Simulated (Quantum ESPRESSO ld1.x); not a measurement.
Th4+, 86 electrons, occupied as [Rn]. Method: scalar-relativistic Kohn-Sham, LDA (Slater exchange, Perdew-Wang correlation), spin-polarised, spherical densities, point nucleus; computed with ld1.x of Quantum ESPRESSO 7.5.

Normalised radial functions P(r) = r R(r), r in bohr:

```
   r/bohr * 5p (the largest magnitude, 1.27, reaches the edge; | marks zero)
 0.001793                             *
 0.002411                             *
 0.003241                             |*
 0.004323                             |*
 0.005812                             | *
 0.007752                             | *
  0.01042                             |   *
  0.01401                             |    *
  0.01869                             |      *
  0.02513                             |       *
  0.03351                             |       *
  0.04506                             |     *
  0.06058                             *
   0.0808                      *      |
   0.1086                  *          |
   0.1449                     *       |
   0.1948                             |    *
   0.2619                             |               *
   0.3493                             |           *
   0.4696                    *        |
   0.6264   *                         |
   0.8421  *                          |
    1.132              *              |
     1.51                        *    |
     2.03                            *|
    2.708                             *
    3.641                             *
    4.895                             *
```

5p: eigenvalue -223.92 eV, 3 radial nodes at r = 0.0614, 0.176, 0.419 bohr, <r> = 0.784 bohr, 90 % of the charge inside 1.12 bohr.

The run behind this took 1 s of wall time on one thread (processor not recorded).
